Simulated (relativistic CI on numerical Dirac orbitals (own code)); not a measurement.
# Ra XLVI: q coefficients and field-shift factors

Calculated at this level of theory: Dirac-Coulomb-Breit CI, KLI orbitals optimised for each configuration, derivatives by finite differences, unscaled Slater integrals, QED left out (own radial code, finite nucleus).

Configuration list (outside the closed core [Ar] 3d10): 4s2 4p6 4d7, 4s2 4p6 4d6 4f, 4s2 4p5 4d8, 4s2 4p4 4d9, 4s 4p6 4d8, 4p6 4d9, 4s 4p5 4d9, 4s2 4p6 4d6 5s. Levels of other configurations are missing.

With x = (α/α₀)² − 1 an excitation energy changes as ω = ω₀ + qx; K = 2q/ω₀ is the relative enhancement. Terms are leading LS components, so labels can repeat. The field-shift factor is F = δν/δ⟨r²⟩ for the transition from the lowest level.

Lowest level 4s2 4p6 4d7 4F_9/2.

| Level | ω₀ (cm⁻¹) | q (cm⁻¹) | F (GHz/fm²) |
| --- | --- | --- | --- |
| 4s2 4p6 4d7 2P_3/2 | 46843 | 2385 | -1.83 |
| 4s2 4p6 4d7 2D_5/2 | 77342 | 8407 | 0.458 |
| 4s2 4p6 4d7 4F_7/2 | 339055 | 365500 | 21.5 |
| 4s2 4p6 4d7 4F_9/2 | 370128 | 360400 | 21.6 |
| 4s2 4p6 4d7 4P_3/2 | 376784 | 367100 | 21.5 |
| 4s2 4p6 4d7 4P_5/2 | 386935 | 369900 | 21.8 |
| 4s2 4p6 4d7 2P_1/2 | 390893 | 366000 | 19.6 |
| 4s2 4p6 4d7 2H_11/2 | 408104 | 360800 | 22.6 |
| 4s2 4p6 4d7 2F_7/2 | 431946 | 368100 | 21.8 |
| 4s2 4p6 4d7 2F_5/2 | 446336 | 360500 | 21.6 |
| 4s2 4p6 4d7 2D_3/2 | 518599 | 367700 | 23 |
| 4s2 4p6 4d7 4F_5/2 | 708390 | 727200 | 42.4 |
| 4s2 4p6 4d7 4P_3/2 | 723737 | 730900 | 41.8 |
| 4s2 4p6 4d7 4P_1/2 | 747083 | 731800 | 40.7 |
| 4s2 4p6 4d7 2H_9/2 | 751255 | 726600 | 43.7 |
| 4s2 4p6 4d7 2G_7/2 | 760071 | 722800 | 42.4 |
| 4s2 4p6 4d7 2D_5/2 | 857222 | 728900 | 43.5 |
| 4s2 4p6 4d7 2D_3/2 | 1104634 | 1.094e+06 | 62.8 |
| 4s2 4p6 4d6 4f 4G°_9/2 | 2060841 | 42050 | 61.3 |
| 4s2 4p6 4d6 4f 4F°_7/2 | 2080796 | 62950 | 61.6 |
| 4s2 4p6 4d6 4f 4H°_11/2 | 2087681 | 27240 | 62.7 |
| 4s2 4p6 4d6 4f 4D°_5/2 | 2100803 | 71210 | 61.2 |
| 4s2 4p6 4d6 4f 4D°_1/2 | 2106389 | 74840 | 61.6 |

At this charge energies of transitions that change n are usually good to better than 1 %, and those within a shell (Δn = 0) to a few per cent.

(1) Which transition from the lowest level has the largest |K|?

## Answers

(1) 4s2 4p6 4d7 4F_7/2 at 339055 cm⁻¹, K = 2.16.
